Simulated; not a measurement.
Q: Neutral roentgenium: order these configurations by energy. All-electron calculation, Dirac Kohn-Sham, PBE, spin-unpolarised, spherical densities, finite nucleus; Fermi nuclear charge, rms radius of each element as measured or else 0.836 A^(1/3) + 0.57 fm. Program: a radial shooting solver on a logarithmic mesh with Libxc functionals. Sub-shells are occupied by j as written (lower j first in brackets). [Rn] 5f14 6d(3/2: 3, 5/2: 6) 7s1 7p(1/2: 1, 3/2: 0); [Rn] 5f14 6d(3/2: 3, 5/2: 6) 7s2; [Rn] 5f14 6d(3/2: 4, 5/2: 4) 7s2 7p(1/2: 1, 3/2: 0); [Rn] 5f14 6d(3/2: 4, 5/2: 5) 7s1 7p(1/2: 1, 3/2: 0); [Rn] 5f14 6d(3/2: 4, 5/2: 5) 7s2; [Rn] 5f14 6d10 7s1.

A: From the lowest, in eV above it: [Rn] 5f14 6d(3/2: 4, 5/2: 5) 7s2 0.000; [Rn] 5f14 6d10 7s1 2.775; [Rn] 5f14 6d(3/2: 3, 5/2: 6) 7s2 2.838; [Rn] 5f14 6d(3/2: 4, 5/2: 4) 7s2 7p(1/2: 1, 3/2: 0) 4.183; [Rn] 5f14 6d(3/2: 4, 5/2: 5) 7s1 7p(1/2: 1, 3/2: 0) 6.363; [Rn] 5f14 6d(3/2: 3, 5/2: 6) 7s1 7p(1/2: 1, 3/2: 0) 9.251.

Timing: 6 timed runs behind this took 0.23 to 4.1 s of wall time each (median 0.26 s), on one thread (processor not recorded).
